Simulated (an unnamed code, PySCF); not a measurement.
C4H13AlOSi (SMILES [CH3][Al]([CH3])[O][SiH](C)C), singlet, geometry from GFN2-xTB (such geometries of metal compounds can be far from the true shape), with bond 13-3 at 2.4 times its length. Base run: CASSCF(2,2)/STO-3G (PySCF).

PySCF was given this input:
```python
from pyscf import gto, scf, mcscf
import numpy

mol = gto.Mole()
mol.atom = '''
    Si   -1.604691    0.078291    0.534153
    C    -2.193264    1.803086   -0.008249
    C    -2.490302   -1.276184   -0.463904
    O     0.002762   -0.039475    0.263695
    Al    1.647158   -0.146621   -0.091072
    C     2.272411    0.928083   -1.651444
    C     2.719092   -1.334806    1.098917
    H    -1.791135   -0.117877    1.980182
    H    -2.022750    1.968071   -1.068815
    H    -3.254702    1.931305    0.179776
    H    -1.665763    2.584086    0.531634
    H    -2.129236   -2.263257   -0.190477
    H    -2.106053   -0.985797   -3.027486
    H    -3.560914   -1.255309   -0.286227
    H     3.352104    0.875673   -1.803114
    H     2.009157    1.983843   -1.535358
    H     1.798740    0.596669   -2.580402
    H     2.637959   -1.024850    2.145040
    H     3.780588   -1.351288    0.844961
    H     2.359053   -2.367156    1.059169
'''
mol.basis = 'sto-3g'
mol.charge = 0
mol.spin = 0
mol.verbose = 4
mol.build()

mf = scf.RHF(mol)
mf.kernel()
mc = mcscf.CASSCF(mf, 2, 2)
mc.fix_spin_(ss=0.0)
mc.kernel()
occ = numpy.linalg.eigvalsh(mc.fcisolver.make_rdm1(mc.ci, mc.ncas, mc.nelecas))[::-1]
ss = mc.fcisolver.spin_square(mc.ci, mc.ncas, mc.nelecas)[0]
print('natural occupations', occ.round(4), ' <S^2>', round(ss, 4))
```

Programs used: unnamed code, PySCF; a row that names a program was run with it.

Variants of this job, named by their change:

```json
[
 {"change": "base", "ΔE vs base (kcal/mol)": "0.000", "natural occupations": "1.31 0.69", "<S^2> of the state": "0.00", "outcome": "converged"},
 {"change": "code = unnamed; correction = SC-NEVPT2, all electrons", "ΔE vs base (kcal/mol)": "-192.1", "natural occupations": "-", "<S^2> of the state": "-", "outcome": "converged"},
 {"change": "conv_tol = 1e-5", "ΔE vs base (kcal/mol)": "0.000", "natural occupations": "1.31 0.69", "<S^2> of the state": "0.00", "outcome": "converged"},
 {"change": "correction = SC-NEVPT2", "ΔE vs base (kcal/mol)": "-192.1", "natural occupations": "1.31 0.69", "<S^2> of the state": "0.00", "outcome": "converged"},
 {"change": "active space = 6 electrons, 7 orbitals", "ΔE vs base (kcal/mol)": "-", "natural occupations": "-", "<S^2> of the state": "-", "outcome": "not converged"},
 {"change": "code = unnamed", "ΔE vs base (kcal/mol)": "0.014", "natural occupations": "-", "<S^2> of the state": "-", "outcome": "converged"},
 {"change": "state_average = 2 states", "ΔE vs base (kcal/mol)": "0.026", "natural occupations": "-", "<S^2> of the state": "-", "outcome": "converged"},
 {"change": "active space = 4 electrons, 3 orbitals", "ΔE vs base (kcal/mol)": "-0.039", "natural occupations": "2.00 1.31 0.69", "<S^2> of the state": "0.00", "outcome": "converged"},
 {"change": "active space = 8 electrons, 7 orbitals", "ΔE vs base (kcal/mol)": "-", "natural occupations": "-", "<S^2> of the state": "-", "outcome": "not converged"},
 {"change": "orbitals = fixed (CASCI)", "ΔE vs base (kcal/mol)": "(withheld)", "natural occupations": "(withheld)", "<S^2> of the state": "0.00", "outcome": "converged"},
 {"change": "active space = 8 electrons, 8 orbitals", "ΔE vs base (kcal/mol)": "-", "natural occupations": "-", "<S^2> of the state": "-", "outcome": "not converged"}
]
```

### Question
What belongs in the gaps?

### Answer

- orbitals = fixed (CASCI), ΔE vs base (kcal/mol): 7.67
- orbitals = fixed (CASCI), natural occupations: 1.32 0.68

Active orbitals are taken around the Fermi level unless the row says otherwise; CASSCF can end in different local minima, and two programs can end on different orbitals. State-averaged rows give the lowest state.
